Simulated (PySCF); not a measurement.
The aim was a calculation of HCl₂Ga (SMILES [Cl][GaH][Cl]), singlet, geometry from GFN2-xTB (such geometries of metal compounds can be far from the true shape) with HF/6-31G, IEF-PCM(water) in PySCF.

Here is a job for PySCF.
```python
from pyscf import gto, scf, solvent

mol = gto.M(
    atom='''
Ga   -0.330807   -0.381777    0.118135
H    -1.321233   -1.524808    0.471828
Cl    1.577912   -0.347839    0.949555
Cl   -0.896957    1.133716   -1.192733
''',
    basis='6-31g',
    charge=0,
    spin=0,
    verbose=4,
)

mf = scf.RHF(mol)
mf.PCM()
mf.kernel()
```

It wrote (shortened):

```
PySCF version 2.14.0

[INPUT] verbose = 4
[INPUT] num. atoms = 4
[INPUT] num. electrons = 66
[INPUT] charge = 0
[INPUT] spin (= nelec alpha-beta = 2S) = 0
[INPUT] symmetry False subgroup None
[INPUT] Mole.unit = angstrom
[INPUT] Symbol           X                Y                Z      unit          X                Y                Z       unit  Magmom
[INPUT]  1 Ga    -0.330807000000  -0.381777000000   0.118135000000 AA   -0.625134630089  -0.721453970658   0.223242795725 Bohr   0.0
[INPUT]  2 H     -1.321233000000  -1.524808000000   0.471828000000 AA   -2.496768516737  -2.881469512546   0.891625697901 Bohr   0.0
[INPUT]  3 Cl     1.577912000000  -0.347839000000   0.949555000000 AA    2.981821528665  -0.657320445443   1.794398890211 Bohr   0.0
[INPUT]  4 Cl    -0.896957000000   1.133716000000  -1.192733000000 AA   -1.695003075512   2.142412743037  -2.253938709731 Bohr   0.0

nuclear repulsion = 326.675262855894
number of shells = 27
number of NR pGTOs = 186
number of NR cGTOs = 55
basis = 6-31g
ecp = {}

******** <class 'pyscf.scf.hf.RHF'> ********
method = RHF
initial guess = minao
damping factor = 0
level_shift factor = 0
DIIS = <class 'pyscf.scf.diis.CDIIS'>
diis_start_cycle = 1
diis_space = 8
diis_damp = 0
SCF conv_tol = 1e-09
SCF conv_tol_grad = None
SCF max_cycles = 50
direct_scf = True
direct_scf_tol = 1e-13
Set gradient conv threshold to 3.16228e-05
Initial guess from minao.
init E= -2842.19339206878
  HOMO = -0.378533595670263  LUMO = 0.0258476194379259  gap/eV = 11.00377
cycle= 1 E= -2842.48842699041  delta_E= -0.295  |g|= 0.282  |ddm|= 2.02
  HOMO = -0.441769303082417  LUMO = 0.00470884482522704  gap/eV = 12.14929
cycle= 2 E= -2842.52464387007  delta_E= -0.0362  |g|= 0.101  |ddm|= 0.768
  HOMO = -0.462323684799032  LUMO = 0.0226675768275606  gap/eV = 13.19728
cycle= 3 E= -2842.52783515221  delta_E= -0.00319  |g|= 0.0237  |ddm|= 0.168
  HOMO = -0.458526083302909  LUMO = 0.0266054436118708  gap/eV = 13.20110
cycle= 4 E= -2842.52804689456  delta_E= -0.000212  |g|= 0.0082  |ddm|= 0.0445
  HOMO = -0.457857467749102  LUMO = 0.0271246495460926  gap/eV = 13.19704
cycle= 5 E= -2842.52807106349  delta_E= -2.42e-05  |g|= 0.00185  |ddm|= 0.0165
  HOMO = -0.45821576616296  LUMO = 0.0268181068917062  gap/eV = 13.19844
cycle= 6 E= -2842.52807274246  delta_E= -1.68e-06  |g|= 0.000297  |ddm|= 0.00503
  HOMO = -0.458212516530934  LUMO = 0.0268391302521311  gap/eV = 13.19893
cycle= 7 E= -2842.52807284  delta_E= -9.75e-08  |g|= 5.09e-05  |ddm|= 0.00121
  HOMO = -0.45820283175585  LUMO = 0.0268469545500256  gap/eV = 13.19888
cycle= 8 E= -2842.52807284277  delta_E= -2.76e-09  |g|= 6.95e-06  |ddm|= 0.000206
  HOMO = -0.458202450145754  LUMO = 0.0268463922145603  gap/eV = 13.19885
cycle= 9 E= -2842.52807284285  delta_E= -8e-11  |g|= 1.18e-06  |ddm|= 2.33e-05
  HOMO = -0.458202278686368  LUMO = 0.0268463791771194  gap/eV = 13.19885
Extra cycle  E= -2842.52807284283  delta_E= 1.96e-11  |g|= 4.73e-07  |ddm|= 2.82e-06
converged SCF energy = -2842.52807284283
```

Task: Diagnose this run.

Result: mf.PCM() returns a new object, which wasn't kept. The run ends without an error, but with the wrong result: -2842.52807 Eh against -2842.54354 Eh for the correct input (9.70 kcal/mol). Mend: mf = mf.PCM().
```diff
 mf = scf.RHF(mol)
-mf.PCM()
+mf = mf.PCM()
+mf.with_solvent.method = 'IEF-PCM'
+mf.with_solvent.eps = 78.3553
 mf.kernel()
```
